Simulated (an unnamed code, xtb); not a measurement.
Final energies of C2H10OSi2 (drawn as C[SiH2][Si@@H](C)O), multiplicity 1 in kcal/mol relative to the start "positions of C1 and Si3 exchanged", each level at its own relaxed geometry (xtb for GFN2-xTB, else the unnamed code in def2-TZVP; the unnamed code runs restricted). A star marks a level that ends at another structure (bonds, symmetry or shape) than B3LYP (VWN5). An optimiser finds the nearest stationary point, so a lower structure may exist.

The structure taken as zero, at B3LYP (VWN5)/def2-TZVP:

```xyz
15

C     -1.1277     0.5337    -0.2069
Si     0.4954     0.0831    -1.1222
Si     2.2426    -0.5412     0.3261
C     -1.6975    -0.5889     0.6461
O     -0.9066     1.6567     0.6716
H      3.4371    -0.9097    -0.4759
H      1.8609    -1.7146     1.1514
H      2.6117     0.5742     1.2309
H      0.9181     1.2910    -1.8863
H      0.2393    -1.0019    -2.1094
H     -1.8772     0.8049    -0.9643
H     -1.9206    -1.4661     0.0349
H     -2.6212    -0.2617     1.1290
H     -0.9967    -0.8848     1.4292
H     -0.6577     2.4251     0.1457
```
Charge 0, spin multiplicity 1.

```csv
start,ends at B3LYP (VWN5) as,GFN2-xTB,PBE,B3LYP (VWN5)
H14 moved onto O5,"complex of C2H8Si2 + H2O (closest contact H···H 2.4 Å), C=[SiH][SiH2]C.O (C1)",39.6*,10.5,10.8
positions of C1 and Si3 exchanged,C[C@@H](O)[SiH2][SiH3] (C1),0.0,0.0,0.0
```

* H14 moved onto O5, GFN2-xTB: complex of C2H8Si2 + H2O (closest contact Si···O 2.8 Å), C=[SiH][SiH2]C.O (C1); against B3LYP (VWN5): Si–Si 2.29 against 2.34 Å; C–Si 1.76/1.90 against 1.72/1.88 Å; C–Si–Si–C torsions 38° against 6°.

H14 moved onto O5 at B3LYP (VWN5): Distances between the pieces and their soft modes are only loosely converged.
